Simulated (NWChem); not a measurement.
Species: CH$_{3}$NO$_{3}$Si; SMILES O[Si]1(O)N=CO1

```xyz
9

O      0.0403     1.3588    -1.3012
Si    -0.0688     0.3501    -0.0039
O     -0.0294     1.3550     1.3006
N     -1.1499    -1.0792     0.0286
C     -0.0280    -1.7321     0.0089
O      1.1233    -0.9762    -0.0291
H      0.1831     0.9281    -2.1615
H     -0.3569     0.9638     2.1290
H      0.1127    -2.8336     0.0215
```
Atoms are numbered in this order, from 1.

Results from NWChem. Geometry: optimised at PBE-D3(BJ)/def2-SVP. Vzz is the largest principal value of the second derivative of the potential at the nucleus (NWChem prints the opposite sign); η is the asymmetry. Non-relativistic.

For level Hartree-Fock/def2-SVP:

```
Item           Result
-------------  ------
Vzz O3 (a.u.)   1.458
Vzz N4 (a.u.)  -0.667
```

### Question
Estimate the same quantities for level Hartree-Fock/cc-pVTZ.

### Answer
| Quantity | Result |
|---|---|
| Vzz O3 (a.u.) | 1.410 |
| Vzz N4 (a.u.) | -0.690 |
